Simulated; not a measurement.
All-electron atom: Cf6+ in [Xe] 4f14 5d10 5f7 6s1 6p6 (not the ground configuration).

All-electron calculation, non-relativistic Kohn-Sham, PBE, spin-polarised, spherical densities, point nucleus; open shells are filled with parallel spins first (spin-orbit coupling, left out, can overturn this in heavy ions); relativity is left out, which matters for an element this heavy. Program: a radial shooting solver on a logarithmic mesh with Libxc functionals.

Energy parts (eV):
total: -811243.89
kinetic: 811096.11
electron-nucleus: -1917295.03
Hartree: 308024.56
exchange-correlation: -13069.54

Orbitals (lengths in bohr, moments of r in powers of bohr; r(max) is where P^2 peaks):
| orbital | occ. | eigenvalue (eV) | r(max) | <1/r> | <r> | <r^2> |
|---|---|---|---|---|---|---|
| 1s up | 1 | -114630.7 | 0.01024 | 97.44 | 0.01542 | 0.0003177 |
| 1s down | 1 | -114630.6 | 0.01024 | 97.44 | 0.01542 | 0.0003177 |
| 2s up | 1 | -20206.58 | 0.05532 | 23.17 | 0.06440 | 0.004855 |
| 2s down | 1 | -20206.42 | 0.05532 | 23.17 | 0.06440 | 0.004855 |
| 2p up | 3 | -19595.12 | 0.04278 | 23.22 | 0.05426 | 0.003559 |
| 2p down | 3 | -19595.02 | 0.04278 | 23.22 | 0.05426 | 0.003559 |
| 3s up | 1 | -5259.794 | 0.1489 | 9.175 | 0.1595 | 0.02897 |
| 3s down | 1 | -5258.241 | 0.1489 | 9.176 | 0.1595 | 0.02897 |
| 3p up | 3 | -4956.479 | 0.1393 | 9.144 | 0.1510 | 0.02634 |
| 3p down | 3 | -4955.047 | 0.1393 | 9.145 | 0.1510 | 0.02634 |
| 3d up | 5 | -4389.684 | 0.1083 | 9.103 | 0.1305 | 0.01981 |
| 3d down | 5 | -4388.621 | 0.1083 | 9.104 | 0.1305 | 0.01980 |
| 4s up | 1 | -1430.425 | 0.3221 | 4.210 | 0.3365 | 0.1273 |
| 4s down | 1 | -1429.802 | 0.3221 | 4.210 | 0.3365 | 0.1272 |
| 4p up | 3 | -1287.223 | 0.3182 | 4.138 | 0.3349 | 0.1269 |
| 4p down | 3 | -1286.558 | 0.3182 | 4.138 | 0.3348 | 0.1268 |
| 4d up | 5 | -1019.387 | 0.3047 | 3.997 | 0.3287 | 0.1239 |
| 4d down | 5 | -1018.595 | 0.3047 | 3.997 | 0.3286 | 0.1238 |
| 4f up | 7 | -645.9083 | 0.2551 | 3.784 | 0.3109 | 0.1120 |
| 4f down | 7 | -644.6862 | 0.2553 | 3.785 | 0.3108 | 0.1119 |
| 5s up | 1 | -377.8521 | 0.6507 | 1.999 | 0.6808 | 0.5169 |
| 5s down | 1 | -372.8817 | 0.6494 | 2.006 | 0.6790 | 0.5143 |
| 5p up | 3 | -319.9030 | 0.6669 | 1.913 | 0.7047 | 0.5561 |
| 5p down | 3 | -314.7620 | 0.6653 | 1.920 | 0.7027 | 0.5532 |
| 5d up | 5 | -217.0346 | 0.7054 | 1.724 | 0.7667 | 0.6648 |
| 5d down | 5 | -211.5786 | 0.7032 | 1.731 | 0.7646 | 0.6618 |
| 6s up | 1 | -110.7710 | 1.340 | 0.9113 | 1.425 | 2.250 |
| 6s down | 0 | -106.8508 | 1.354 | 0.8937 | 1.447 | 2.319 |
| 5f up | 7 | -94.3821 | 0.8129 | 1.334 | 0.9677 | 1.090 |
| 6p up | 3 | -92.2172 | 1.435 | 0.8374 | 1.540 | 2.636 |
| 6p down | 3 | -88.8772 | 1.454 | 0.8176 | 1.569 | 2.735 |
| 5f down | 0 | -88.8172 | 0.8096 | 1.329 | 0.9760 | 1.115 |

The highest occupied level is 6p down at -88.877 eV. The configuration is held as typed, so some empty levels lie below it. The density falls to 0.001 e/bohr^3 at r = 3.10 bohr.

Timing: the calculation behind this needed 0.51 s (wall time) on one thread (processor not recorded).
